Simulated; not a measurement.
Cost and result for the atomization energy of `C/C=[CH]/[GeH3]` (12 atoms, 11 bonds).

Z-matrix (Å, degrees):
```
C
C 1 1.490
H 1 1.095 2 110.8
H 1 1.095 2 110.8 3 -118.0
H 1 1.091 2 111.6 3 121.0
C 2 1.330 1 125.4 3 -121.0
H 2 1.090 1 115.5 3 59.0
Ge 6 1.933 2 123.1 1 180.0
H 6 1.089 2 118.5 1 0.0
H 8 1.540 6 111.0 2 120.1
H 8 1.540 6 111.0 2 -120.2
H 8 1.539 6 108.7 2 -0.1
```

Total charge 0; spin multiplicity 1. Correlated methods include outer-core shells of Ge, which these sets cover unevenly. Scalar relativity is left out up to krypton. Geometry: relaxed with PBE0-D4/def2-TZVP. Program: an electronic-structure code. All runs use 4 threads of an Arm Neoverse V1 on a shared host. Times are those of one run each, without the atoms' runs, and a repeat can differ threefold. Electronic energies, without spin–orbit coupling; frozen cores. CCSD(T)/CBS adds CCSD(T) − MP2 in def2-TZVPP to the MP2 limit, and its time is that of the two runs behind it. T1 = 0.011. With those shells the extrapolation isn't a true limit.

CCSD(T)/CBS is a level of theory with its own doubt, some kJ/mol a heavy atom from the limit and from the frozen cores, so smaller differences don't rank the functionals.

```csv
level,functions,wall time,atomization (kJ/mol),difference from CCSD(T)/CBS,per bond
LDA (SPW92)/def2-TZVPP,253,1.8 s,4917.8,558.3,50.8
revPBE-D4/def2-TZVPP,253,2.2 s,4318.6,-40.9,-3.7
PBE-D4/def2-TZVPP (with forces),253,2.8 s,4407.0,47.5,4.3
CAM-B3LYP-D4/def2-TZVPP,253,3.8 s,4369.1,9.6,0.9
r2SCAN-D4/def2-TZVPP (with forces),253,5.5 s,4363.3,3.8,0.3
r2SCANh-D4/def2-TZVPP,253,5.5 s,4346.2,-13.3,-1.2
B2PLYP/def2-TZVPP,253,5.5 s,4312.4,-47.1,-4.3
PBE-QIDH/def2-TZVPP,253,6 s,4341.1,-18.4,-1.7
CCSD(T)/def2-SVP,114,8 s,4175.0,-184.5,-16.8
B97M-V/def2-TZVPP,253,11 s,4381.2,21.7,2.0
MP2/def2-QZVPP,500,28 s,4340.5,-19.0,-1.7
CCSD(T)/def2-TZVPP,253,3.6 min,4277.2,-82.3,-7.5
CCSD(T)/CBS(def2),–,4.1 min,4359.5,0.0,0.0
```

The D4 term adds +33.5 kJ/mol with B3LYP and +17.6 kJ/mol with PBE0; it sums over pairs of atoms, weighted by their polarisabilities, and B3LYP, whose exchange is more repulsive, gets the larger term. In def2-TZVPP, CCSD(T) changes the Hartree–Fock value by +1001.0 kJ/mol (the triples alone add +53.4 kJ/mol) and MP2 changes it by +1016.4 kJ/mol; breaking electron pairs costs correlation energy, which Hartree–Fock lacks. From PBE to PBE0 (25 % exact exchange), in def2-TZVPP and without D4, the atomization energy moves by −41.4 kJ/mol: exact exchange takes away binding that semilocal exchange gives to molecules.

B3LYP here is the variant with VWN-RPA as its local correlation; programs differ in this.

For some Ge, Se and Sn compounds the MP2-based and the directly extrapolated limit differ by 10 to 25 kJ/mol.
